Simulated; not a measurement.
All-electron atom: the lutetium ion Lu7+ in [Kr] 4d9 4f11 5s2 5p6 (not the ground configuration). Method: scalar-relativistic Kohn-Sham, BLYP, spin-polarised, spherical densities, finite nucleus; open shells are filled with parallel spins first (spin-orbit coupling, left out, can overturn this in heavy ions); Fermi nuclear charge, rms radius 5.37 fm; computed with a radial shooting solver on a logarithmic mesh with Libxc functionals.

Normalised radial functions P(r) = r R(r), r in bohr:

r         4d down   4f up
0.001217   0.0000  0.0000
0.001598   0.0001  0.0000
0.002097   0.0001  0.0000
0.002753   0.0002  0.0000
0.003642   0.0005  0.0000
0.004781   0.0011  0.0000
0.006275   0.0022  0.0000
0.008237   0.0046  0.0000
0.01081    0.0094  0.0001
0.01419    0.0190  0.0002
0.01863    0.0377  0.0007
0.02445    0.0729  0.0018
0.03209    0.1356  0.0045
0.04212    0.2397  0.0113
0.05574    0.4016  0.0277
0.07316    0.6044  0.0626
0.09603    0.8021  0.1329
0.126      0.8842  0.2605
0.1654     0.7015  0.4645
0.2172     0.1640  0.7405
0.285     -0.6173  1.0376
0.3741    -1.2994  1.2572
0.4911    -1.5226  1.2973
0.6446    -1.2323  1.1317
0.8461    -0.7134  0.8298
1.119     -0.2798  0.4930
1.469     -0.0732  0.2337
1.929     -0.0112  0.0813
2.532     -0.0009  0.0189
3.323     0.0000  0.0025

4d down: eigenvalue -319.60 eV, 1 radial node at r = 0.231 bohr, <r> = 0.537 bohr, 90 % of the charge inside 0.803 bohr. 4f up: eigenvalue -137.19 eV, 0 radial nodes, <r> = 0.608 bohr, 90 % of the charge inside 0.985 bohr.

Run time: the run behind this needed 0.2 s of wall time on one thread (processor not recorded).
